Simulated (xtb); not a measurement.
xtb input (GFN2-xTB):

```bash
xtb mol.xyz --gfn 2 --ohess tight --chrg 0 --uhf 2
```
mol.xyz:
```
3

F     -1.23310429    -0.37689733     0.00844259
S      0.02592602     0.69757578    -0.03672798
F      1.21498351    -0.34735817     0.00399641
```

End of the output:

```
   ------------------------------------------------------------------------
    298.15    0.481123E-02    0.763579E-02    0.311244E-01   -0.234887E-01
   ------------------------------------------------------------------------

         :::::::::::::::::::::::::::::::::::::::::::::::::::::
         ::                  THERMODYNAMIC                  ::
         :::::::::::::::::::::::::::::::::::::::::::::::::::::
         :: total free energy         -12.623958741883 Eh   ::
         ::.................................................::
         :: total energy              -12.600470079850 Eh   ::
         :: zero point energy           0.002824558337 Eh   ::
         :: G(RRHO) w/o ZPVE           -0.026313220370 Eh   ::
         :: G(RRHO) contrib.           -0.023488662033 Eh   ::
         :::::::::::::::::::::::::::::::::::::::::::::::::::::

optimized geometry written to: xtbopt.xyz

           -------------------------------------------------
          | TOTAL ENERGY              -12.600470079850 Eh   |
          | TOTAL ENTHALPY            -12.592834293804 Eh   |
          | TOTAL FREE ENERGY         -12.623958741883 Eh   |
          | GRADIENT NORM               0.000029090067 Eh/α |
          | HOMO-LUMO GAP               2.040629553951 eV   |
           -------------------------------------------------

------------------------------------------------------------------------
------------------------------------------------------------------------
 total:
 SCF:
 ANC optimizer:
 analytical hessian:
```
